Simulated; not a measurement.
Consider the formal exchange of groups at a Zn–Si bond: `C[SiH](F)[ZnH]` + `C=C=C` → `C=C=[CH][ZnH]` + `C[SiH2]F`.

Program: an electronic-structure code. Geometries: PBE0-D4/def2-TZVP. ΔE: electronic, gas phase. CCSD(T)/CBS is the MP2 limit (def2-TZVPP, def2-QZVPP) plus CCSD(T) − MP2 in def2-TZVPP, frozen cores. This one scheme is used for every species. Functionals use def2-TZVPP. Scalar relativity is left out up to krypton.

`C[SiH](F)[ZnH]`:

```xyz
9

C     1.301   -0.291   -0.396
Si   -0.443    0.380   -0.424
F    -1.208   -0.308   -1.676
Zn   -1.727   -0.038    1.560
H     1.878    0.205    0.390
H     1.318   -1.365   -0.200
H     1.800   -0.106   -1.351
H    -0.362    1.836   -0.754
H    -2.557   -0.312    2.850
```

`C=C=C`:

```xyz
7

C     0.645   -1.124   -0.091
C     0.000    0.000    0.000
C    -0.645    1.124    0.091
H     0.121   -2.074   -0.074
H     1.725   -1.146   -0.186
H    -0.842    1.582    1.055
H    -1.004    1.638   -0.795
```

`C=C=[CH][ZnH]`:

Cartesian coordinates in Å:
```
C -1.730 -0.099 0.297
C -0.436 -0.065 0.468
C 0.858 -0.024 0.576
Zn 1.892 0.180 -1.036
H -2.323 0.808 0.326
H -2.249 -1.038 0.141
H 1.299 -0.106 1.568
H 2.688 0.343 -2.340
```

`C[SiH2]F`:

```xyz
8

C    -0.960    0.183   -0.120
Si    0.837   -0.201    0.118
F     1.711    1.094   -0.247
H    -1.167    0.463   -1.155
H    -1.566   -0.694    0.122
H    -1.275    1.004    0.529
H     1.137   -0.551    1.530
H     1.283   -1.299   -0.776
```

Task: Is it downhill or uphill in electronic energy at CCSD(T)/CBS, and by how much? (An estimate is asked.)

Result: the program gave: Downhill: ΔE = -0.12 eV.

Task: What do these levels give: r2SCAN-D4, PBE0-D4, B2PLYP, r2SCAN, PBE0, HF/CBS(def2)? (Estimate.)

Result: Computed: r2SCAN-D4 -0.11, PBE0-D4 -0.03, B2PLYP -0.15, r2SCAN -0.11, PBE0 -0.03, HF/CBS(def2) -0.14 eV.

Largest T1 diagnostic among the species: 0.015.

In def2-TZVPP, CCSD(T) changes the Hartree–Fock value by −0.04 eV (the triples alone add −0.02 eV) and MP2 changes it by −0.16 eV. From PBE to PBE0 (25 % exact exchange), in def2-TZVPP and without D4, ΔE moves by −0.03 eV.

Wall-clock times of runs on species here (7 to 9 atoms): PBE0-D4/def2-TZVPP single point (4 runs), 0.7 to 3.7 s each on 2 to 4 threads; r2SCAN-D4/def2-TZVPP single point (4 runs), 1.5 to 5.5 s each on 2 to 4 threads; CCSD(T)/def2-TZVPP single point (2 runs), 1.9 to 6.5 s each on 2 to 4 threads, plus one NVIDIA H100 GPU for one of the runs; PBE0-D4/def2-TZVP relaxation (4 runs), 4.2 to 49 s each on 2 to 4 threads; PBE0-D4/def2-TZVP vibrational analysis (3 runs), 21 s to 2.4 min each on 2 to 4 threads; CCSD(T)/def2-QZVPP single point, 1.9 min on 4 threads. They ran on various AMD EPYC and Arm Neoverse processors. The hosts and some GPUs were shared, and the program was a development build.
